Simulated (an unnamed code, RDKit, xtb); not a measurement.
System: SbF3 (charge 0, singlet). SMILES: [F][Sb]([F])[F]

Atoms: Sb1, F2, F3, F4. Bonds: Sb1-F2, Sb1-F3, Sb1-F4.

Optimised bond lengths (Å) and angles (degrees) at several levels: GFN-FF with xtb; UFF with RDKit; GFN1-xTB with xtb; GFN2-xTB with xtb; B3LYP-D3(BJ)/def2-TZVP with the unnamed code.

| coordinate | GFN-FF | UFF | GFN1-xTB | GFN2-xTB | B3LYP-D3(BJ)/def2-TZVP |
|---|---|---|---|---|---|
| Sb1-F2 | 1.887 | 1.997 | 1.925 | 1.950 | 1.902 |
| F2-Sb1-F3 | 91.9 | 91.6 | 93.8 | 88.1 | 95.0 |
